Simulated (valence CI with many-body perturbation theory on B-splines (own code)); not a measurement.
**A CI+MBPT run for Pa LXXIX**

Computed by configuration interaction combined with many-body perturbation theory (CI+MBPT): three valence electrons over a frozen Dirac-Fock core [Ne], a basis of 6 s, 6 p, 5 d, 3 f, 1 g functions for each j, with the one-electron correlation potential Σ1 (screened to all orders), the two-electron term Σ2, the three-electron term Σ3, Breit, model QED; selected single and double excitations, second order for the rest, scaled by the run's own slope (own B-spline code, finite nucleus).

Command, and the settings that its task file holds:

```sh
python run_cv.py task.json out
```

```
atom Pa  Z=91  mass_number=231  rms_radius_fm=5.6995
core [Ne]
valence 3s2 3p1
avg = 1
basis = S
breit = 1
cap = 10000
capref = 1200
cscale = 1
de = 0.0
dress = 0
eps = 2e-08
extrap = 1
h = 0.27
hh = 1
l2 = 3
lcore = 6
maxit = 60
n2 = 5
natural = 1
nlev = 20
nno = [3, 3, 3, 2, 1]
nroot = 26
nsp = [3, 3, 2, 1, 0]
pt2 = 1
qed = 1
rpa = 1
s1 = 1
s2 = -1
s3 = 1
screen = 1
tol = 2e-05
whole = 1
```

It took 8.5 s on 1 thread of Arm Neoverse V1, with other jobs on the host.

Log. The first blocks belong to the next ion, which gives the ionisation energy. Fields: 2J, parity (1 odd), roots, reference size, generating configurations, candidates as configurations/state functions, variational space P, stored matrix elements, Davidson steps; e2 is the range of second-order energies in hartree. The first line gives the box (bohr), its intervals, the orbitals and the steps of their self-consistent field. Window is the range of levels sought, series limit the energy at which the first omitted orbital would enter, core excitation an estimate of the first excitation out of the core, left out the lowest levels not solved, and shifts from estimates the range by which levels moved from their first estimate, all in cm⁻¹.

```
rmax 1.1 intervals 53 orbitals 36 references ['3s2 3p', '3s2 3d', '3s 3p2', '3s 3p 3d', '3p3'] scf 2 t 0.6
2J=0 par=0 roots 2 ref 15 generators 2 cand 92/92 P 106/106 nnz 0 it 0
2J=0 par=0 roots 2 ref 15 generators 4 cand 1/1 P 107/107 nnz 0 it 0
   second order: generators 4 cand 0/0 e2 -0.00000 -0.00000
reference levels 433, estimated 70, window 17798972 1/cm; series limit 62071570, core excitation 102348728
2J=1 par=1 roots 3 ref 37 generators 5 cand 246/361 P 952/1401 nnz 0 it 3
2J=1 par=1 roots 3 ref 37 generators 8 cand 198/310 P 1003/1466 nnz 0 it 4
   second order: generators 10 cand 147/245 e2 -0.00000 -0.00000
2J=1 par=0 roots 4 ref 41 generators 6 cand 126/165 P 1063/1580 nnz 0 it 3
2J=1 par=0 roots 4 ref 41 generators 8 cand 101/135 P 1102/1626 nnz 0 it 4
   second order: generators 9 cand 62/89 e2 -0.00000 -0.00000
2J=3 par=1 roots 6 ref 60 generators 7 cand 208/449 P 1197/2472 nnz 0 it 4
2J=3 par=1 roots 6 ref 60 generators 13 cand 178/368 P 1256/2614 nnz 1.1e+06 it 4
   second order: generators 13 cand 119/226 e2 -0.00000 -0.00000
2J=3 par=0 roots 6 ref 65 generators 8 cand 137/278 P 1263/2592 nnz 1.1e+06 it 3
2J=3 par=0 roots 6 ref 65 generators 11 cand 113/232 P 1284/2630 nnz 1.1e+06 it 3
   second order: generators 13 cand 92/194 e2 -0.00000 -0.00000
2J=5 par=0 roots 5 ref 63 generators 8 cand 228/541 P 1230/2727 nnz 1.2e+06 it 3
2J=5 par=0 roots 5 ref 63 generators 11 cand 161/376 P 1274/2818 nnz 1.3e+06 it 4
   second order: generators 12 cand 117/285 e2 -0.00000 -0.00000
2J=5 par=1 roots 4 ref 55 generators 5 cand 234/587 P 1178/2643 nnz 1.2e+06 it 4
2J=5 par=1 roots 4 ref 55 generators 8 cand 192/449 P 1226/2779 nnz 1.3e+06 it 4
   second order: generators 10 cand 144/313 e2 -0.00000 -0.00000
2J=7 par=1 roots 2 ref 36 generators 3 cand 394/942 P 927/2012 nnz 0 it 3
2J=7 par=1 roots 2 ref 36 generators 4 cand 273/644 P 1010/2216 nnz 0 it 3
   second order: generators 5 cand 190/440 e2 -0.00000 -0.00000
left out: unestimated 25874796, estimated 20107549, shifts from estimates -0 to 0
operators 0.5
```

The Davidson iterations converged. The settings are bad on purpose, so the numbers may not be properties of the ion.

The last digits are not significant, and no measured levels were compared; by estimate large intervals hold to a few tenths of a per cent, small ones and those within an open d or f shell to about a per cent.

```
Valence energy                            : -1278.425 hartree
Ionisation energy                         : 11285 eV (NIST: 11290 ± 120 eV (theoretical))
Reference configurations for the orbitals : 3s2 3p, 3s2 3d, 3s 3p2, 3s 3p 3d, 3p3
Radial orbitals                           : 36
Box radius                                : 1.067 bohr
Largest variational space                 : 2818
Lowest levels                             : (3s^2 3p1/2) J=1/2 0.00, (3s 3p1/2^2) J=1/2 1923.6, (3s^2 3p3/2) J=3/2 8051.0, (3s 3p1/2 3p3/2) J=3/2 [a] 9631.5, (3s 3p1/2 3p3/2) J=5/2 9832.9, (3s 3p1/2 3p3/2) J=3/2 [b] 10018, (3s 3p1/2 3p3/2) J=1/2 10162, (3s^2 3d3/2) J=3/2 10562, (3s 3p1/2 3d3/2) J=3/2 [a] 11815, (3p1/2^2 3p3/2) J=3/2 11995, (3s 3p1/2 3d3/2) J=5/2 12043, (3s^2 3d5/2) J=5/2 12141, (3s 3p1/2 3d3/2) J=1/2 12344, (3s 3p1/2 3d3/2) J=3/2 [b] 12465 × 10³ cm⁻¹
```

Levels are named by their leading jj configuration (3d3/2^4 stands for four electrons in 3d with j = 3/2), which in mixed levels can hold well under half, so a name can repeat and another be missing. Letters in brackets count levels of one name in rising energy.
